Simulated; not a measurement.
The thorium ion Th84+, configuration [He] 2s2 2p2 (the NIST ground configuration).

All-electron calculation, non-relativistic Kohn-Sham, LDA (Slater exchange, Perdew-Wang correlation), spin-unpolarised, spherical densities, point nucleus; relativity is left out, which matters for an element this heavy. Program: a radial shooting solver on a logarithmic mesh with Libxc functionals.

Energy parts (eV):
total: -322413.40
kinetic: 322394.22
electron-nucleus: -652924.69
Hartree: 10494.65
exchange-correlation: -2377.58

Orbitals (lengths in bohr, moments of r in powers of bohr):
| orbital | occ. | eigenvalue (eV) | <1/r> |
|---|---|---|---|
| 1s | 2 | -105930.4 | 89.53 |
| 2s | 2 | -25348.38 | 21.91 |
| 2p | 2 | -25073.71 | 21.86 |

The highest occupied level is 2p at -25074 eV. Summed over all electrons, <r^2> = 0.01954 bohr^2, which gives a Langevin (diamagnetic) susceptibility term of -0.0155 x 10^-6 cm^3/mol. Virial ratio -V/T = 2.00006. For comparison, the ionisation energy in NIST's Atomic Spectra Database is 29410 eV (theoretical). In exact Kohn-Sham theory the highest level is minus the ionisation energy, but local and semilocal functionals leave it too shallow, through self-interaction and a potential that decays too fast; potentials with the right tail come closer.

Beside tabulated values, note that spin-unpolarised runs miss the spin-polarisation part of the exchange energy of open shells.

Time and hardware: the run behind this needed 0.03 s of wall time on one thread (processor not recorded).
